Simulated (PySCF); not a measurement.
CH₃Si, charge +1, singlet, geometry from GFN2-xTB (a state made from the parent by changing its charge). Base run: PySCF with B3LYP/cc-pVDZ.

Here is a job for PySCF.
```python
from pyscf import gto, scf, dft

mol = gto.Mole()
mol.atom = '''
    C    -1.084175    0.007281   -0.006793
    Si    0.783881   -0.005264    0.004912
    H    -1.488756   -0.601483   -0.825077
    H    -1.482201    1.022178   -0.130998
    H    -1.498325   -0.390682    0.928073
'''
mol.basis = 'cc-pvdz'
mol.charge = 1
mol.spin = 0
mol.verbose = 5
mol.build()

mf = dft.RKS(mol)
mf.xc = 'b3lyp'
mf.kernel()
mf.analyze()
```

Each row names what was changed in the base input (with any setting that the change needs).

| change | ΔE vs base (mEh) | fitting functions |
|---|---|---|
| base | 0.000 | - |
| auxbasis = even-tempered beta=2.0 | -0.004 | 365 |
| auxbasis = def2-tzvp-ri | -15.463 | 234 |
| auxbasis = default (with mf = mf.density_fit()) | -0.026 | 251 |
| auxbasis = cc-pvdz-jkfit | -0.026 | 251 |
| auxbasis = def2-universal-jkfit | -0.044 | 257 |
| auxbasis = cc-pvqz-jkfit | -0.009 | 407 |
| auxbasis = def2-svp-ri | -314.3 | 152 |
| auxbasis = cc-pvtz-ri | -10.282 | 293 |
| auxbasis = autoaux | -0.011 | 353 |

A fitting set is made for a task (jfit for Coulomb, jkfit for Coulomb and exchange, ri for correlation) and for a family of orbital bases.
